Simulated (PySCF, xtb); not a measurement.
B(F)2(OH)(NH3) (BF2H4NO), SMILES N.OB(F)F (of its parts, which are bonded in the computed structure), neutral, multiplicity 1.

GFN2-xTB (xtb) at its own geometry gives an orbital gap of 10.40 eV and a dipole moment of 5.90 D.

The structure is a stationary point at B3LYP-D3(BJ)/def2-SVP. The values are those of a single conformer.

What does PySCF with M06-2X/def2-TZVP give? (Estimate from the structure and the level; the computed values follow.)

gap 10.90 eV (levels -10.30 and 0.60 eV), dipole 4.49 D.
